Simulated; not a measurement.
Reactions of C3H9ClSi, SMILES `C[SiH2]CCCl`.

Computed with an electronic-structure code on PBE0-D4/def2-TZVP structures; ΔE is electronic, products minus reactants. CBS: MP2 limit from def2 TZ/QZ plus the TZ coupled-cluster correction, frozen cores. This one scheme is used for every species. DFT in def2-TZVPP. B3LYP here is the variant with VWN-RPA as its local correlation; programs differ in this. Elements past krypton have def2 core potentials. For Br, Sn outer-core shells are correlated without core-valence functions, which leaves a few kJ/mol of doubt a bond. Scalar relativity is left out up to krypton. One conformer a species, not always the lowest.

| reaction | B3LYP-D4 (kcal/mol) | CCSD/CBS(def2) (kcal/mol) | ωB97X-V (kcal/mol) | CCSD(T)/CBS(def2) (kcal/mol) |
| --- | --- | --- | --- | --- |
| `C[SiH2]CCCl` + H₂ → `CCCl` + `C[SiH3]` | -7.1 | -7.6 | -7.3 | -6.3 |
| `C[SiH2]CCCl` + `CCS` → `CCS[SiH2]C` + `CCCl` | -16.2 | -15.9 | -15.8 | -16.1 |
| `C[SiH2]CCCl` + HBr → `C[SiH2]CBr` + `CCl` | 3.9 | 4.3 | 4.4 | 4.3 |
| `C[SiH2]CCCl` + `O[SiH3]` → `[SiH3]OCCCl` + `C[SiH3]` | 17.2 | 18.6 | 17.0 | 19.0 |
| `C[SiH2]CCCl` + `[BH2][AlH][OH]` → `[BH2][AlH][O][SiH2]C` + `CCCl` | -29.9 | -30.0 | -29.1 | -29.0 |
| `C[SiH2]CCCl` + `C#CSS` → `C#CSS[SiH2]C` + `CCCl` | -17.3 | -17.0 | -16.6 | -17.3 |
| `C[SiH2]CCCl` + `[NH2][SnH3]` → `C[SiH2][NH][SnH3]` + `CCCl` | -16.9 | -17.7 | -16.5 | -17.3 |
| `C[SiH2]CCCl` + `OCC(O)O` → `C[SiH2]C(O)O` + `OCCCCl` | 11.4 | 12.1 | 12.1 | 12.2 |
| `C[SiH2]CCCl` + `CCO` → `OCCCCl` + `C[SiH2]C` | -1.4 | -2.1 | -2.0 | -1.9 |

Largest T1 diagnostic: 0.014, for `C#CSS`.

Wall times of runs on species here (2 to 15 atoms): PBE0-D4/def2-TZVPP single point (22 runs), 0.05 to 3.9 s each on 2 to 4 threads, plus one NVIDIA H100 GPU for 2 of the runs; PBE0-D4/def2-TZVP vibrational analysis (13 runs), 0.15 s to 1.9 min each on 2 to 4 threads. They ran on various AMD EPYC, Arm Neoverse and Intel Xeon processors (where recorded). Some hosts and some GPUs were shared, and the program was a development build.
